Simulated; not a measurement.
Values are calculated unless marked as measured or tabulated.
Question: Pu, 94 electrons, occupied as [Rn] 5f6 7s2 (the NIST ground configuration). Code: a radial shooting solver on a logarithmic mesh with Libxc functionals. Model: scalar-relativistic Kohn-Sham, PBE, spin-unpolarised, spherical densities, finite nucleus; Fermi nuclear charge, rms radius 5.8948 fm. Some entries of the table are withheld. Estimate them.

orbital  occ.  eigenvalue (hartree)  <r^2> (bohr^2)
1s          2             -4489.830       0.0002464
2s          2             -846.4959             (1)
2p          6             -698.4368        0.003316
3s          2             -215.1870         0.02350
3p          6             -174.2767             (2)
3d         10             -139.8190         0.02119
4s          2             -55.47563             (3)
4p          6             -42.11505          0.1266
4d         10             -29.02941          0.1378
4f         14             -15.30813          0.1353
5s          2             -12.37280          0.4570
5p          6              -8.19673          0.5831
5d         10              -3.89562          0.8076
6s          2              -1.79666             (4)
6p          6              -0.82306           3.568
7s          2              -0.14133           19.41
5f          6              -0.07311           2.724
6d          0              -0.04865           17.03
7p          0              -0.03553           47.51

Answer: 
(1) 2s <r^2> (bohr^2): 0.003670
(2) 3p <r^2> (bohr^2): 0.02540
(3) 4s <r^2> (bohr^2): 0.1080
(4) 6s <r^2> (bohr^2): 2.247

Timing: the calculation behind this needed 0.19 s of wall time on one thread (processor not recorded).
